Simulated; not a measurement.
Reactions of CH₅ClSiTe, SMILES `ClC[SiH2][TeH]`.

Computed with an electronic-structure code on PBE0-D4/def2-TZVP structures; ΔE is electronic, products minus reactants. CCSD(T)/CBS is the MP2 limit (def2-TZVPP, def2-QZVPP) plus CCSD(T) − MP2 in def2-TZVPP, frozen cores. This one scheme is used for every species. Elements past krypton have def2 core potentials. For In, Te outer-core shells are correlated without core-valence functions, which leaves a few kJ/mol of doubt a bond. Each species was taken in one conformer, which may not be the lowest.

(1) Order these by ΔE at CCSD(T)/CBS, lowest first. (Best estimate.)
A. `ClC[SiH2][TeH]` + H₂ → `[SiH3][TeH]` + `CCl`
B. `ClC[SiH2][TeH]` + `[CH3][In]([NH2])[TeH]` → `[CH3][In]([NH2])[SiH2][TeH]` + `ClC[TeH]`
C. `ClC[SiH2][TeH]` + H₂S → `S[SiH2][TeH]` + `CCl`
D. `ClC[SiH2][TeH]` + `C=CC[SiH3]` → `[SiH3][SiH2][TeH]` + `C=CCCCl`

Largest T1 diagnostic: 0.013, for `[CH3][In]([NH2])[SiH2][TeH]`.

## Answers

(1) C (-0.63 eV), A (-0.22 eV), D (+0.19 eV), B (+1.38 eV).

Wall-clock times of runs on species here: PBE0-D4/def2-TZVP vibrational analysis (11 runs), 0.15 s to 3.1 min each. They ran on 2 to 4 threads of various AMD EPYC and Arm Neoverse processors (where recorded), plus one NVIDIA H100 GPU for 2 of the runs. Some shared hosts and GPUs; development build.
